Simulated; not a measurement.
`F[BH][GaH][F]` + `FCS` → `FBSCF` + `[F][GaH2]`  (cleavage of the B–Ga bond)

Program: an electronic-structure code. Geometries: PBE0-D4/def2-TZVP. ΔE: electronic, gas phase. CCSD(T)/CBS is the MP2 limit (def2-TZVPP, def2-QZVPP) plus CCSD(T) − MP2 in def2-TZVPP, frozen cores. DFT in def2-TZVPP. For Ga outer-core shells are correlated without core-valence functions, which leaves a few kJ/mol of doubt a bond. Scalar relativity is left out up to krypton. Each species was taken in one conformer, which may not be the lowest.

(1) Is it downhill or uphill in electronic energy at CCSD(T)/CBS, and by how much? (Best estimate.)

(2) What do these levels give: PBE-D4, PBE-QIDH, HF/def2-SVP, SCS-MP2/def2-TZVPP, MP2/def2-QZVPP, HF/CBS(def2)? (Best estimate.)

(3) What do rigid-rotor, harmonic-oscillator terms from PBE0-D4/def2-TZVP frequencies (298.15 K, 1 bar) make of the CCSD(T)/CBS value? (Estimate.)

Largest T1 diagnostic among the species: 0.015.

Results:

(1) Computed: Downhill: ΔE = -24.5 kcal/mol.

(2) The program gave: PBE-D4 -24.7, PBE-QIDH -26.0, HF/def2-SVP -26.0, SCS-MP2/def2-TZVPP -25.5, MP2/def2-QZVPP -26.4, HF/CBS(def2) -24.8 kcal/mol.

(3) The calculation gave: ΔZPE = -0.1 kcal/mol, ΔH = -24.8 kcal/mol, ΔS = -22 J/(mol·K), ΔG = -23.2 kcal/mol.

From BLYP to BHLYP (50 % exact exchange), in def2-TZVPP and without D4, ΔE moves by −1.8 kcal/mol. The D4 term adds −0.8 kcal/mol with B3LYP and −0.4 kcal/mol with PBE0; it sums over pairs of atoms, weighted by their polarisabilities, and B3LYP, whose exchange is more repulsive, gets the larger term.

B3LYP here is the variant with VWN-RPA as its local correlation; programs differ in this.

Wall times of runs on species here (4 to 8 atoms): PBE-D4/def2-TZVPP single point (4 runs), 1.4 to 3.1 s each; CCSD(T)/def2-SVP single point (4 runs), 0.75 to 4.9 s each; PBE0-D4/def2-TZVP relaxation (4 runs), 9.5 to 43 s each; PBE0-D4/def2-TZVP vibrational analysis (4 runs), 27 s to 2.3 min each. They ran on 2 threads of Arm Neoverse V1 (where recorded). Some hosts were shared with other jobs. The program was a development build.
